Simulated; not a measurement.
Initial-state core-level shifts of neutral neptunium when its valence configuration changes from [Rn] 5f4 6d1 7s2. All-electron calculation, Dirac Kohn-Sham, PBE, spin-unpolarised, spherical densities, finite nucleus; open shells fill j = l - 1/2 first; Fermi nuclear charge, rms radius 5.7436 fm. Program: a radial shooting solver on a logarithmic mesh with Libxc functionals. Shifts are changes of the shell-averaged eigenvalues in eV (positive: less bound); the change of the density at the nucleus, which sets a Mossbauer isomer shift, is in e/bohr^3, on a base of 6.755e+06.

valence,2s,2p,4p,6s,density at nucleus
5f5 6d1 7s1,+4.536,+4.517,+4.751,+3.350,-269.0
5f5 7s2,+3.957,+3.937,+4.194,+2.652,-120.6
5f4.5 6d1 7s1 7p0.5,+1.995,+1.984,+2.111,+1.300,-211.8
5f3.5 6d1.5 7s2,-2.228,-2.215,-2.366,-1.391,+68.7
5f3 6d2 7s2,-4.576,-4.550,-4.863,-2.795,+141.2
5f4.5 6d0.5 7s2,+2.080,+2.069,+2.206,+1.361,-63.7
5f4.5 6d1 7s1.5,+2.502,+2.491,+2.617,+1.827,-147.1

Time and hardware: 8 timed runs behind this needed 0.19 to 0.39 s of wall time each (median 0.2 s), on one thread (processor not recorded).
